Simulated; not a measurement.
Valence configurations of Ts I (all share [Rn]). Method: Dirac Kohn-Sham, LDA (Slater exchange, Perdew-Wang correlation), spin-unpolarised, spherical densities, finite nucleus; open shells are shared between the two j in proportion to 2j + 1; Fermi nuclear charge, rms radius 6.13 fm (estimated from 0.836 A^(1/3) + 0.57 fm); computed with a radial shooting solver on a logarithmic mesh with Libxc functionals. Energies are relative to 5f14 6d10 7s2 7p5; eigenvalues in eV.

valence                E (eV)  e(5f5/2)  e(5f7/2)  e(6d3/2)  e(6d5/2)  e(7p1/2)
5f14 6d10 7s2 7p5       0.000   -142.54   -133.38   -34.279   -27.985   -12.741
5f14 6d10 7s1 7p6      16.860   -144.62   -135.46   -36.096   -29.736   -13.817
5f13.5 6d10 7s1.5 7p6  74.951   -149.75   -140.48   -37.683   -31.100   -14.146
5f13.5 6d9.5 7s2 7p6   78.917   -151.02   -141.76   -38.474   -31.817   -14.373
5f13 6d10 7s2 7p6      135.32   -154.91   -145.56   -39.293   -32.487   -14.479

A standard periodic table (an extrapolation for this element) lists [Rn] 5f14 6d10 7s2 7p5 as the ground configuration; this level of theory agrees among the configurations tried. The energies are those of spherical spin-averaged densities, not of single terms.

Time and hardware: 5 timed runs behind this needed 0.27 to 0.28 s of wall time each (median 0.28 s), on one thread (processor not recorded).
